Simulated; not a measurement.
Values are calculated unless marked as measured or tabulated.
Exchange energies: the exact (Fock) value of the Kohn-Sham orbitals and density-functional approximations, as 100 (|E| - |E exact|)/|E exact|, negative where the magnitude is too small. Species: Am [Rn] 5f7 7s2; P4+ [Ne] 3s1; Tb4+ [Xe] 4f7; Lr+ [Rn] 5f14 7s2. Level of theory: non-relativistic Kohn-Sham, exchange-only B88, spin-polarised, spherical densities, point nucleus (a radial shooting solver on a logarithmic mesh with Libxc functionals). Every spin shell is full or empty, so the densities are truly spherical. Functionals are evaluated on that one density, not self-consistently.

functional             Am       P4+      Tb4+       Lr+
exact (hartree)  -454.715  -21.2966  -241.360  -519.565
LDA                 -3.51     -8.37     -4.21     -3.35
PBE                 -0.32     -0.60     -0.30     -0.29
revPBE              -0.25     -0.12     -0.19     -0.23
RPBE                -0.22     +0.03     -0.15     -0.20
PW86                -0.44     +0.50     -0.22     -0.44
OPTX                +2.10     0.00     +1.67     +2.22
WC                  -0.57     -1.72     -0.65     -0.52
AM05                -3.34     -7.23     -3.95     -3.20
SOGGA               -1.67     -3.71     -1.94     -1.59
EV93                -0.55     +1.43     -0.35     -0.54
revTPSS             -0.88     -0.41     -0.84     -0.85
r2SCAN              -0.22     +0.04     -0.09     -0.22
TASK                -1.71     -2.77     -1.97     -1.63

Time and hardware: 4 timed runs behind this took 0.17 to 0.52 s of wall time each, on one thread (processor not recorded).
